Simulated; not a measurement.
Two structures of CH9BOSi, closed shell, reached by relaxing down either side of one saddle point (PBE0-D4/def2-TZVP). Energies are electronic, without zero-point energy. Basis: def2-TZVPP and def2-QZVPP; cores frozen in the correlated methods. Extrapolation: Hartree–Fock as exp(−7.88 √X), correlation as X^−2.97. First:

```csv
atom,x (Å),y (Å),z (Å)
B1,-0.8010,0.5141,1.3328
O2,0.3172,1.2491,1.2945
C3,0.7323,1.9316,0.1289
H4,-1.0626,-0.0282,2.3665
H5,-1.5042,0.4301,0.3576
H6,0.1616,-1.9553,0.4693
Si7,-0.0503,-2.0872,-0.9954
H8,0.8434,2.9919,0.3632
H9,0.0091,1.8088,-0.6823
H10,1.7009,1.5379,-0.1857
H11,0.6698,-3.2894,-1.4874
H12,-1.5000,-2.2205,-1.2810
H13,0.4839,-0.8828,-1.6810
```

Second:

| atom | x (Å) | y (Å) | z (Å) |
| --- | --- | --- | --- |
| B1 | -0.9786 | -0.2071 | 0.6197 |
| O2 | 0.3420 | 0.6508 | 1.0664 |
| C3 | 0.8828 | 1.5430 | 0.0798 |
| H4 | -1.2698 | -0.7865 | 1.6375 |
| H5 | -1.7696 | 0.6441 | 0.2996 |
| H6 | 1.0196 | 0.0304 | 1.3604 |
| Si7 | -0.4395 | -1.4995 | -0.8479 |
| H8 | 1.7248 | 2.0796 | 0.5156 |
| H9 | 0.0804 | 2.2320 | -0.1697 |
| H10 | 1.1841 | 0.9895 | -0.8112 |
| H11 | 0.8726 | -2.1612 | -0.5184 |
| H12 | -1.4285 | -2.6019 | -1.0222 |
| H13 | -0.2203 | -0.9131 | -2.2094 |

Which bonds change from the first to the second?

CH₅BO ([BH2][O][CH3]) + SiH₄ → BSiH₅ ([BH2][SiH3]) + CH₄O ([CH3][OH]) (still joined by a long B–O bond); bonds formed: B1–Si7, O2–H6; bonds broken: H6–Si7; bonds weakened to dative contacts: B1–O2.

Give the saddle point's structure and its height above each. (An estimate is asked for; the value comes from the calculation.)

Computed: 48.55 kcal/mol above the first and 26.63 kcal/mol above the second (CCSD(T) at an estimated basis limit (MP2 extrapolated from triple and quadruple zeta, plus CCSD(T) − MP2 in triple zeta)).
```json
{"atom": "B1", "x (Å)": "-0.7783", "y (Å)": "-0.1180", "z (Å)": "0.6131"}
{"atom": "O2", "x (Å)": "0.5241", "y (Å)": "0.6439", "z (Å)": "1.0273"}
{"atom": "C3", "x (Å)": "0.7917", "y (Å)": "1.8142", "z (Å)": "0.2737"}
{"atom": "H4", "x (Å)": "-1.2404", "y (Å)": "-0.7169", "z (Å)": "1.5417"}
{"atom": "H5", "x (Å)": "-1.5042", "y (Å)": "0.5211", "z (Å)": "-0.0995"}
{"atom": "H6", "x (Å)": "0.5536", "y (Å)": "-0.3560", "z (Å)": "0.2995"}
{"atom": "Si7", "x (Å)": "-0.2223", "y (Å)": "-1.7315", "z (Å)": "-0.7368"}
{"atom": "H8", "x (Å)": "1.7456", "y (Å)": "2.2233", "z (Å)": "0.6088"}
{"atom": "H9", "x (Å)": "-0.0049", "y (Å)": "2.5446", "z (Å)": "0.4348"}
{"atom": "H10", "x (Å)": "0.8491", "y (Å)": "1.5928", "z (Å)": "-0.7980"}
{"atom": "H11", "x (Å)": "0.6529", "y (Å)": "-2.8264", "z (Å)": "-0.2325"}
{"atom": "H12", "x (Å)": "-1.6166", "y (Å)": "-2.2363", "z (Å)": "-0.8330"}
{"atom": "H13", "x (Å)": "0.2496", "y (Å)": "-1.3548", "z (Å)": "-2.0991"}
```

No T1 diagnostic of these runs exceeds 0.014.

Labels in which every atom is bracketed show which atoms are joined, not bond orders.

For scale, one of the runs: CCSD(T)/def2-TZVPP, 261 basis functions, launched by `dft run in.yaml --threads 4 --pin off --events-out ev --progress --plain --max-ram 9574MiB`. The run took 2 min on 4 CPU threads of an Arm Neoverse V1 (shared host), with 6.2 GiB of host memory at its peak.
